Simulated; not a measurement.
A set of 12 reactions (ligand exchange), with CCSD(T)/CBS values in kJ/mol:

```csv
reaction,ΔE
`[SiH3][SiH2]O[SiH2]S` + `CNC` → `CN(C)[SiH2]S` + `O[SiH2][SiH3]`,58.3
`O[SiH2][SiH2]Br` + `NBO` → `OBN[SiH2]O` + `[SiH3]Br`,-60.2
`BC1OC1=C` + H₂Se → `B[SeH]` + `C=C1CO1`,-78.0
`OC1([SiH3])[SiH2]S1` + HI → `[SiH3]I` + `OC1[SiH2]S1`,-84.6
`O[SiH2][SiH](O)F` + `C[NH][GeH3]` → `C[N]([GeH3])[SiH2]O` + `O[SiH2]F`,-98.5
`N[SiH](F)[SiH2]O` + `O[Si](O)(O)O` → `O[SiH2]O[Si](O)(O)O` + `N[SiH2]F`,-154.6
`C[SiH2][Ga]([F])[Cl]` + HBr → `[F][Ga]([Cl])[Br]` + `C[SiH3]`,-79.4
`FBBCl` + `[NH2][GeH2][OH]` → `[NH2][GeH2][O]BF` + `BCl`,-192.9
`BN(C)C` + `CN[SiH2]N` → `BN[SiH2]NC` + `CNC`,22.2
`C/C(Cl)=[CH]\[AlH2]` + `C[NH][AlH2]` → `C[N]([AlH2])[AlH2]` + `C=C(C)Cl`,-68.8
`C[BH][InH2]` + CH₃NH₂ → `C[NH][InH2]` + `BC`,-37.0
`F[CH]([SiH3])[GaH2]` + `N#CO` → `N#C[O][GaH2]` + `FC[SiH3]`,-116.8
```

Gas-phase electronic energies from the program, PBE0-D4/def2-TZVP geometries. CBS: MP2 limit from def2 TZ/QZ plus the TZ coupled-cluster correction, frozen cores. This one scheme is used for every species. Functionals use def2-TZVPP. B3LYP here is the variant with VWN-RPA as its local correlation; programs differ in this. def2 core potentials past Kr. For Br, Ga, Ge, I, In, Se outer-core shells are correlated without core-valence functions, which leaves a few kJ/mol of doubt a bond. Scalar relativity is left out up to krypton. Each species was taken in one conformer, which may not be the lowest.

Question: Give the mean, mean absolute and largest difference (level minus CCSD(T)/CBS, kJ/mol) for: PBE-D4, r2SCAN-D4, PBE0-D4, ωB97X-V, ωB97M-V, PBE, r2SCAN, PBE0, B3LYP, SCS-MP2/def2-TZVPP, HF/def2-QZVPP, MP2/def2-QZVPP, HF/CBS(def2), CCSD/CBS(def2). (Estimate.)

Answer: Computed: 
```csv
level,mean,mean absolute,largest
PBE-D4,10.6,11.9,30.2
r2SCAN-D4,2.6,3.8,9.9
PBE0-D4,6.7,7.6,19.1
ωB97X-V,1.4,3.5,8.3
ωB97M-V,0.0,2.4,6.0
PBE,10.1,11.5,31.9
r2SCAN,2.4,4.0,11.0
PBE0,6.1,8.3,20.5
B3LYP,1.5,5.0,12.5
SCS-MP2/def2-TZVPP,-5.7,6.1,-12.9
HF/def2-QZVPP,-10.6,14.9,-31.0
MP2/def2-QZVPP,-4.8,5.0,-11.5
HF/CBS(def2),-10.7,15.0,-31.2
CCSD/CBS(def2),-0.7,1.7,-4.3
```

The largest T1 diagnostic in the set is 0.016, for `C[NH][InH2]` (customary mark 0.02).

CCSD(T)/CBS is a level of theory with its own doubt, and the functionals carry their triple-zeta basis error, so these figures describe this set and don't rank the functionals.

Wall times of runs on species here (2 to 14 atoms): PBE-D4/def2-TZVPP single point (47 runs), 0.4 to 6.5 s each on 2 to 4 threads, plus one NVIDIA H100 GPU for 2 of the runs; B97M-V/def2-TZVPP single point (40 runs), 0.9 to 20 s each on 2 to 4 threads; MP2/def2-QZVPP single point (35 runs), 3.5 to 55 s each on 2 to 4 threads, plus one NVIDIA H100 GPU for 3 of the runs; PBE0-D4/def2-TZVP vibrational analysis (40 runs), 3.1 s to 5 min each on 2 to 4 threads, plus one NVIDIA H100 GPU for one of the runs. They ran on various AMD EPYC, Arm Neoverse and Intel Xeon processors (where recorded). Some hosts and some GPUs were shared, and the program was a development build.
